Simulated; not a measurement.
One change: `F[SiH2]C1[SiH2][SiH2]1` becomes `COC1[SiH2][SiH2]1`.

PBE0-D4/def2-TZVP geometries, multiplicity 1. Each molecule was computed in one conformer, which needn't be the lowest. `F[SiH2]C1[SiH2][SiH2]1` holds a close contact that its SMILES doesn't draw: H···Si 1.63 Å.

```tsv
property	`F[SiH2]C1[SiH2][SiH2]1`
LUMO energy (PBE/def2-TZVPP) / eV	-2.20
size of the dipole moment (ωB97M-V/def2-TZVPP) / D	1.70
ideal-gas entropy at 298 K and 1 bar (rigid rotor, harmonic PBE0-D4/def2-TZVP) / J/(mol·K)	367
LUMO energy (PBE0/def2-TZVPP) / eV	-1.37
HOMO–LUMO gap (PBE/def2-TZVPP) / eV	3.47
LUMO energy (B3LYP/def2-TZVPP) / eV	-1.53
```

(1) Give the same properties after the change, and the shifts. (Estimate.)

Results:

(1) The program gave:
```csv
property,`COC1[SiH2][SiH2]1`,shift
LUMO energy (PBE/def2-TZVPP) / eV,-1.11,1.09
size of the dipole moment (ωB97M-V/def2-TZVPP) / D,1.08,-0.62
"ideal-gas entropy at 298 K and 1 bar (rigid rotor, harmonic PBE0-D4/def2-TZVP) / J/(mol·K)",355,-12
LUMO energy (PBE0/def2-TZVPP) / eV,-0.29,1.08
HOMO–LUMO gap (PBE/def2-TZVPP) / eV,4.30,0.83
LUMO energy (B3LYP/def2-TZVPP) / eV,-0.49,1.04
```

With PBE0 the HOMO rises by 0.06 eV and the LUMO rises by 1.08 eV, so the gap widens by about 1.02 eV. PBE moves the HOMO by 0.26 eV and ωB97M-V by -0.01 eV. The zero-point energy changes by 56.2 kJ/mol with +3 modes. Dipoles are sizes alone; their direction can turn.

Positive LUMOs are unbound, so they and the gaps depend on the basis.

B3LYP here is the variant with VWN-RPA as its local correlation; programs differ in this.

Wall-clock times of runs on species here (12 to 13 atoms): PBE0-D4/def2-TZVPP single point (2 runs), 3.6 to 3.7 s each; B97M-V/def2-TZVPP single point (2 runs), 7.5 to 8 s each; wB97M-V/def2-TZVPP single point (2 runs), 11 to 12 s each; PBE0-D4/def2-TZVP relaxation (2 runs), 33 s each; PBE0-D4/def2-TZVP vibrational analysis (2 runs), 2.8 to 3 min each. They ran on 4 threads of AMD EPYC 7B13 or Intel Xeon 6975P-C. The hosts were shared, and the program was a development build.
